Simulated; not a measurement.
Reactions of F₂Sn, SMILES `[F][Sn][F]`.

Computed with an electronic-structure code on PBE0-D4/def2-TZVP structures; ΔE is electronic, products minus reactants. CBS: MP2 limit from def2 TZ/QZ plus the TZ coupled-cluster correction, frozen cores. This one scheme is used for every species, atoms too. DFT in def2-TZVPP. Open shells (•) are unrestricted, without spin–orbit coupling. Spin–orbit coupling would lower the free atoms: a little for F; strongly for Sn. Elements past krypton have def2 core potentials. For Sn outer-core shells are correlated without core-valence functions, so the limit isn't a true one: a few kJ/mol of doubt a bond, and 10 to 20 or more in all where bonds break to atoms. Each species was taken in one conformer, which may not be the lowest.

| reaction | CCSD(T)/def2-SVP (eV) | PBE0-D4 (eV) | CCSD(T)/CBS(def2) (eV) |
| --- | --- | --- | --- |
| `[F][Sn][F]` + HCl → `[F][Sn][Cl]` + H–F | -0.19 | -0.31 | -0.27 |
| `[F][Sn][F]` + CH₄ → `[CH3][Sn][F]` + H–F | 1.60 | 1.51 | 1.52 |
| `[F][Sn][F]` + CH₃SH → `C[S][Sn][F]` + H–F | 0.11 | 0.02 | 0.07 |
| `[F][Sn][F]` + CH₃OH → `C[O][Sn][F]` + H–F | 0.31 | 0.35 | 0.29 |
| `[F][Sn][F]` + silanol → `[F][Sn][O][SiH3]` + H–F | 0.10 | 0.18 | 0.11 |
| `[F][Sn][F]` + NH₃ → `[NH2][Sn][F]` + H–F | 0.69 | 0.66 | 0.65 |
| `[F][Sn][F]` + H₂O → `[OH][Sn][F]` + H–F | 0.50 | 0.46 | 0.43 |
| `[F][Sn][F]` + H₂S → `[F][Sn][SH]` + H–F | 0.15 | 0.02 | 0.09 |
| `[F][Sn][F]` + dimethylamine → `C[N](C)[Sn][F]` + H–F | 0.49 | 0.56 | 0.50 |
| `[F][Sn][F]` → 2 F• + Sn• | 9.20 | 10.19 | 10.68 |

Largest T1 diagnostic: 0.018, for `[OH][Sn][F]`.

Wall-clock times of runs on species here (2 to 11 atoms): CCSD(T)/def2-SVP single point (20 runs), 0.1 to 13 s each; PBE0-D4/def2-TZVPP single point (20 runs), 0.15 to 6.5 s each; PBE0-D4/def2-TZVP relaxation (20 runs), 0.6 s to 1.8 min each; PBE0-D4/def2-TZVP vibrational analysis (19 runs), 0.8 s to 3.2 min each. They ran on 2 to 4 threads of various AMD EPYC, Arm Neoverse and Intel Xeon processors (where recorded). Some hosts were shared, so the times are rough. The program was a development build.
